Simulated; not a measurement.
Reactions of `F[Si](Cl)(Cl)O[SiH3]`.

Gas-phase electronic energies from the program, PBE0-D4/def2-TZVP geometries. CCSD(T)/CBS adds triple-zeta CCSD(T) − MP2 to the extrapolated MP2 energy (def2 sets, frozen cores). This one scheme is used for every species. DFT in def2-TZVPP. B3LYP here is the variant with VWN-RPA as its local correlation; programs differ in this. Elements past krypton have def2 core potentials. For Ga, Ge, I, Sn outer-core shells are correlated without core-valence functions, which leaves a few kJ/mol of doubt a bond. Scalar relativity is left out up to krypton. One conformer a species, not always the lowest.

```tsv
reaction	B3LYP-D4 (kcal/mol)	ωB97X-V (kcal/mol)	CCSD(T)/CBS(def2) (kcal/mol)
`F[Si](Cl)(Cl)O[SiH3]` + `[SiH3]CI` → `[SiH3]C([SiH3])I` + `O[Si](F)(Cl)Cl`	25.2	24.1	23.4
`F[Si](Cl)(Cl)O[SiH3]` + `C[S][Sn][F]` → `CS[Si](F)(Cl)Cl` + `[F][Sn][O][SiH3]`	18.5	16.1	17.4
`F[Si](Cl)(Cl)O[SiH3]` → `O[Si](F)(Cl)Cl` + `[SiH2]`	81.4	83.8	81.8
`F[Si](Cl)(Cl)O[SiH3]` + `N[SiH](O)S` → `N[SiH](O)S[SiH3]` + `O[Si](F)(Cl)Cl`	11.1	10.0	10.1
`F[Si](Cl)(Cl)O[SiH3]` + H₂ → `[SiH3]O[SiH](Cl)Cl` + H–F	30.5	30.1	29.6
`F[Si](Cl)(Cl)O[SiH3]` → `O[SiH](F)[SiH](Cl)Cl`	30.6	30.7	31.6
`F[Si](Cl)(Cl)O[SiH3]` + `C[SiH](C)[GeH3]` → `F[Si](Cl)(Cl)[GeH3]` + `C[SiH](C)O[SiH3]`	2.8	3.2	3.8
`F[Si](Cl)(Cl)O[SiH3]` → `O[SiH2][Si](F)(Cl)Cl`	32.8	32.9	33.9
`F[Si](Cl)(Cl)O[SiH3]` + `[CH3][GaH][SiH3]` → `F[SiH](Cl)O[SiH3]` + `[CH3][Ga]([SiH3])[Cl]`	-11.8	-11.2	-11.6
`F[Si](Cl)(Cl)O[SiH3]` + HI → `F[Si](Cl)(Cl)I` + silanol	15.0	14.6	13.8
```

Largest T1 diagnostic: 0.016, for `[F][Sn][O][SiH3]`.

Wall times of runs on species here (2 to 15 atoms): PBE0-D4/def2-TZVPP single point (24 runs), 0.05 to 7 s each on 2 to 4 threads, plus one NVIDIA H100 GPU for 2 of the runs; PBE0-D4/def2-TZVP vibrational analysis (19 runs), 0.15 s to 3.4 min each on 2 to 4 threads. They ran on various AMD EPYC, Arm Neoverse and Intel Xeon processors (where recorded). Some hosts and some GPUs were shared, and the program was a development build.
